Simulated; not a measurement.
`[CH3][GeH]([F])[SiH3]` + `P[SiH2][AlH][Cl]` → `[CH3][GeH]([SiH3])[PH2]` + `F[SiH2][AlH][Cl]`  (redistribution)

Isolated molecules relaxed with PBE0-D4/def2-TZVP; ΔE leaves out vibrations. CBS: MP2 limit from def2 TZ/QZ plus the TZ coupled-cluster correction, frozen cores. DFT in def2-TZVPP. For Ge outer-core shells are correlated without core-valence functions, which leaves a few kJ/mol of doubt a bond. Scalar relativity is left out up to krypton. Each species was taken in one conformer, which may not be the lowest.

```tsv
level	ΔE (kJ/mol)
ωB97X-V	-51.7
ωB97M-V	-55.1
B2PLYP	-56.2
CCSD/def2-TZVPP	-59.2
```

What does CCSD(T)/CBS give? (Estimate.)

Computed: -59.0 kJ/mol. The listed levels differ from it by 7.3, 3.9, 2.8, -0.2 kJ/mol.

Largest T1 diagnostic among the species: 0.013.

From PBE to PBE0 (25 % exact exchange), in def2-TZVPP and without D4, ΔE moves by −4.6 kJ/mol.

CCSD(T)/CBS has its own doubt, a few kJ/mol and more with outer-core shells, so smaller differences from it don't rank the levels.

Wall times of runs on species here (7 to 13 atoms): PBE0-D4/def2-TZVPP single point (4 runs), 1.7 to 4.7 s each; CCSD(T)/def2-TZVPP single point (4 runs), 18 s to 4.5 min each. They ran on 2 to 4 threads of various AMD EPYC, Arm Neoverse and Intel Xeon processors. The hosts were shared, so the times are rough. The program was a development build.
